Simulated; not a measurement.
The numbers below are computed, except where a source is named.
Ts, configuration [Rn] 5f14 6d10 7s1 7p5 6f1 (a chosen configuration; the ground configuration is not known). Level of theory: Dirac Kohn-Sham, LDA (Slater exchange, Perdew-Wang correlation), spin-unpolarised, spherical densities, point nucleus; open shells fill j = l - 1/2 first (a radial shooting solver on a logarithmic mesh with Libxc functionals).

Radial electron density D(r) = 4 pi r^2 rho(r):

r (bohr),D(r) (e/bohr)
0.001087,116.2
0.001583,152.5
0.002288,188.9
0.003332,218.4
0.004814,228.4
0.007011,213.6
0.01013,188.6
0.01475,187.6
0.02132,222.6
0.03105,236.6
0.04486,203.4
0.06534,223.7
0.0944,236.8
0.1375,175.2
0.1986,194.8
0.2893,116.4
0.418,84.20
0.6088,64.92
0.8797,32.67
1.281,16.91
1.851,7.114
2.696,2.588
3.895,0.6332
5.673,0.05983
8.197,0.02042
11.94,0.05570
17.25,0.07416
25.12,0.02026
36.3,0.0005995

D(r) has 6 maxima, at r = 0.00466, 0.0280, 0.0831, 0.195, 0.449, 15.8 bohr, and minima at 0.0124, 0.0498, 0.143, 0.383, 7.39 bohr, inside which lie 2.33, 10.42, 30.27, 63.88, 116.03 electrons.

The calculation behind this took 0.22 s of wall time on one thread (processor not recorded).
